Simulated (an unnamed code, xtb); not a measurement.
H4OSiSn: which of two isomers lies lower

Structure X: `O[SiH2][SnH]`, a singlet. Structure Y: `[SiH3][O][SnH]`, a singlet. Both are isolated molecules in the gas phase, relaxed with BLYP-D3(BJ)/def2-SVP; the shapes shown needn't be the lowest conformers.

X (Å):

| atom | x (Å) | y (Å) | z (Å) |
| --- | --- | --- | --- |
| O | -0.0395 | -1.0695 | -1.3912 |
| Si | -0.0965 | -0.1797 | 0.0556 |
| Sn | -0.0855 | 2.5040 | -0.2941 |
| H | -0.9041 | 2.1643 | -1.8824 |
| H | -1.3534 | -0.4736 | 0.8600 |
| H | -0.5467 | -0.6518 | -2.1122 |
| H | 1.0410 | -0.7134 | 0.8805 |

Y (Å):

```xyz
7

O    -0.3244   -1.0867   -0.3474
Si   -0.3860   -2.7525   -0.5291
Sn   -1.6138    0.4940   -0.3613
H    -1.7900   -3.2400   -0.7710
H     0.4722   -3.1687   -1.6909
H     0.1456   -3.4185    0.7091
H    -3.1012   -0.5300   -0.6721
```

Which of the two would you expect CCSD(T)/def2-TZVP electronic energies to favour?

Structure Y; the calculation gives E(Y) − E(X) = −19.3 kcal/mol.

The same difference at several levels:

```
               level              geometry  E(Y) − E(X) (kcal/mol)  departure from the last row (kcal/mol)  job, with rough time for the two
            GFN2-xTB              GFN2-xTB                     −28.2                                    −8.9                      optimisation
           HF/STO-3G              GFN2-xTB                      −2.9                                   +16.4               single point, 1.1 s
  r2SCAN-D4/def2-SVP              GFN2-xTB                     −15.6                                    +3.7               single point, 4.5 s
BLYP-D3(BJ)/def2-SVP  BLYP-D3(BJ)/def2-SVP                     −19.2                                     0.0                optimisation, 55 s
        HF/def2-TZVP  BLYP-D3(BJ)/def2-SVP                     −20.3                                    −1.0           part of the CCSD(T) run
       MP2/def2-TZVP  BLYP-D3(BJ)/def2-SVP                     −20.8                                    −1.6           part of the CCSD(T) run
   CCSD(T)/def2-TZVP  BLYP-D3(BJ)/def2-SVP                     −19.3                                                        single point, 95 s
```

As drawn, Y has 1 O–Sn, 1 Si–H in place of 1 Si–Sn, 1 O–H.

None of the levels shown reverses the order. The largest departure from CCSD(T)/def2-TZVP is that of HF/STO-3G, 16.4 kcal/mol.

With harmonic frequencies from BLYP-D3(BJ)/def2-SVP (ideal gas, rigid rotor, one conformer each, 298.15 K, 1 atm): the zero-point term adds −0.9 kcal/mol; ΔH is −20.5 and ΔG −20.1 kcal/mol.

The correlated steps freeze 10 core orbitals; the filled d shell of Sn is correlated, in a basis made for valence electrons. Atoms past krypton carry core potentials in the def2 sets, other sets are all-electron and non-relativistic, and no spin–orbit term is included. Mirror images aren't counted in ΔG. Codes used: unnamed code, xtb 6.7.1; the last row on 1 thread of Arm Neoverse V1 on a shared host.

Wall-clock times with 7 atoms in the input: unnamed code (10 runs), 0.56 to 54 s each. They ran on one thread of Arm Neoverse V1. The machines were shared, so the times are rough. The unnamed code was a development build.
